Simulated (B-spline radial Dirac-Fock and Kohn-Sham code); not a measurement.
## Cross section and asymmetry of the 5d5/2 subshell of No⁷⁺

System: nobelium as No⁷⁺, [Rn] 5f9. The computed 5d5/2 threshold is 270.7 eV; without correlation, outer thresholds are uncertain by 1 to 2 eV. With an open shell the threshold is an average over the terms of the final ion.

Input of the calculation (task.json; shells as n, l, electrons):

```json
{"items": [{
  "Z": 102,
  "q": 7,
  "cfg": [[1, 0, 2], [2, 0, 2], [2, 1, 6], [3, 0, 2], [3, 1, 6], [3, 2, 10], [4, 0, 2], [4, 1, 6], [4, 2, 10], [4, 3, 14], [5, 0, 2], [5, 1, 6], [5, 2, 10], [5, 3, 9], [6, 0, 2], [6, 1, 6]],
  "A": 259,
  "rrms": 5.8989,
  "do": ["binding", "quiet", "photo", "scan"],
  "hv": [32.0, 76.9, 129.0, 268.0, 275.0, 613.0, 827.0, 1630.0, 1680.0, 1780.0, 1860.0, 2080.0, 2380.0, 3190.0, 3950.0, 4420.0, 7260.0, 8390.0, 9330.0, 18700.0, 25000.0, 32700.0, 47300.0, 107000.0]
}]}
```

Command: `python xray_run.py task.json out`

Calculated with a radial B-spline solver, using a relativistic central-field model (Hartree-Slater potential of the initial state, Latter tail, multipole expansion of the photon field, Dirac-Fock thresholds). Interchannel coupling and autoionising resonances are not included, so magnitudes near threshold are approximate.

| kinetic energy (eV) | σ (Mb) | β |
| --- | --- | --- |
| 1.5 | 0.256 | 0.63 |
| 1.9 | 0.255 | 0.64 |
| 2.3 | 0.253 | 0.64 |
| 2.9 | 0.252 | 0.64 |
| 3.7 | 0.250 | 0.63 |
| 4.6 | 0.247 | 0.62 |
| 5.7 | 0.244 | 0.61 |
| 7.2 | 0.240 | 0.58 |
| 9.0 | 0.235 | 0.55 |
| 11.2 | 0.230 | 0.50 |
| 14.0 | 0.223 | 0.43 |
| 17.5 | 0.217 | 0.34 |
| 21.9 | 0.212 | 0.25 |
| 27.4 | 0.207 | 0.13 |
| 34.2 | 0.198 | -0.04 |
| 42.8 | 0.190 | -0.23 |
| 53.5 | 0.183 | -0.43 |
| 66.9 | 0.177 | -0.61 |
| 83.7 | 0.173 | -0.75 |
| 104.7 | 0.171 | -0.81 |
| 130.9 | 0.172 | -0.77 |
| 163.6 | 0.174 | -0.64 |
| 204.6 | 0.176 | -0.43 |
| 255.8 | 0.176 | -0.19 |
| 319.9 | 0.172 | 0.06 |
| 400.0 | 0.164 | 0.31 |

The cross section has a minimum of 0.17 Mb near 105 eV kinetic energy, a Cooper minimum, where a dipole matrix element changes sign; it needs a radial node in the bound orbital. It is largest at the lowest energy, 0.256 Mb. β ranges from -0.81 (at 104.7 eV) to 0.64.

Run: 5.3 s of CPU time on 1 thread of Neoverse-V1 (shared host), peak memory 0.42 GiB.
